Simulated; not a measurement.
Results of a calculation; reference values are marked as such.
The americium ion Am+, 94 electrons, occupied as [Rn] 5f7 7s1. Level of theory: Dirac Kohn-Sham, LDA (Slater exchange, Perdew-Wang correlation), spin-unpolarised, spherical densities, finite nucleus; open shells fill j = l - 1/2 first; Fermi nuclear charge, rms radius 5.9048 fm (a radial shooting solver on a logarithmic mesh with Libxc functionals).

Unscreened Slater integrals over Kohn-Sham orbitals (hartree). Large and small components are both included.

F0(5f7/2,5f7/2): 0.66599
F2(5f7/2,5f7/2): 0.31958
F4(5f7/2,5f7/2): 0.20522
F6(5f7/2,5f7/2): 0.14948
F0(5f7/2,5f5/2): 0.67872
F2(5f7/2,5f5/2): 0.32656
F4(5f7/2,5f5/2): 0.20998
G2(5f7/2,5f5/2): 0.32614
G4(5f7/2,5f5/2): 0.20977
G6(5f7/2,5f5/2): 0.15290
F0(5f7/2,7s1/2): 0.30514
G3(5f7/2,7s1/2): 0.023292
F0(5f7/2,6p3/2): 0.54747
F2(5f7/2,6p3/2): 0.24258
G2(5f7/2,6p3/2): 0.16949
G4(5f7/2,6p3/2): 0.12230
F0(5f5/2,5f5/2): 0.69204
F2(5f5/2,5f5/2): 0.33420
F4(5f5/2,5f5/2): 0.21525
F0(5f5/2,7s1/2): 0.30642
G3(5f5/2,7s1/2): 0.021238
F0(5f5/2,6p3/2): 0.55418
F2(5f5/2,6p3/2): 0.24191
G2(5f5/2,6p3/2): 0.16388
G4(5f5/2,6p3/2): 0.11909
F0(7s1/2,7s1/2): 0.24408
F0(7s1/2,6p3/2): 0.29665
G1(7s1/2,6p3/2): 0.037571
F0(6p3/2,6p3/2): 0.49417
F2(6p3/2,6p3/2): 0.26872

Timing: the run behind this took 0.23 s (wall time) on one thread (processor not recorded).
